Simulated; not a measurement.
Am+, configuration [Rn] 5f7 7s1 (the NIST ground configuration). Method: Dirac Kohn-Sham, PBEsol, spin-unpolarised, spherical densities, finite nucleus; open shells fill j = l - 1/2 first; Fermi nuclear charge, rms radius 5.9048 fm; computed with a radial shooting solver on a logarithmic mesh with Libxc functionals.

Unscreened Slater integrals over Kohn-Sham orbitals (cm^-1). Large and small components are both included.

integral,value
"F0(5f7/2,5f7/2)",146340
"F2(5f7/2,5f7/2)",70273
"F4(5f7/2,5f7/2)",45135
"F6(5f7/2,5f7/2)",32878
"F0(5f7/2,7s1/2)",66661
"G3(5f7/2,7s1/2)",5025.5
"F0(5f7/2,5f5/2)",149100
"F2(5f7/2,5f5/2)",71788
"F4(5f7/2,5f5/2)",46167
"G2(5f7/2,5f5/2)",71695
"G4(5f7/2,5f5/2)",46121
"G6(5f7/2,5f5/2)",33620
"F0(5f7/2,6p3/2)",120300
"F2(5f7/2,6p3/2)",53351
"G2(5f7/2,6p3/2)",37269
"G4(5f7/2,6p3/2)",26906
"F0(7s1/2,7s1/2)",53243
"F0(7s1/2,5f5/2)",66935
"G3(7s1/2,5f5/2)",4586.3
"F0(7s1/2,6p3/2)",64819
"G1(7s1/2,6p3/2)",8082.6
"F0(5f5/2,5f5/2)",151990
"F2(5f5/2,5f5/2)",73446
"F4(5f5/2,5f5/2)",47310
"F0(5f5/2,6p3/2)",121750
"F2(5f5/2,6p3/2)",53198
"G2(5f5/2,6p3/2)",36038
"G4(5f5/2,6p3/2)",26199
"F0(6p3/2,6p3/2)",108590
"F2(6p3/2,6p3/2)",59108

The run behind this needed 0.2 s on one thread (processor not recorded).
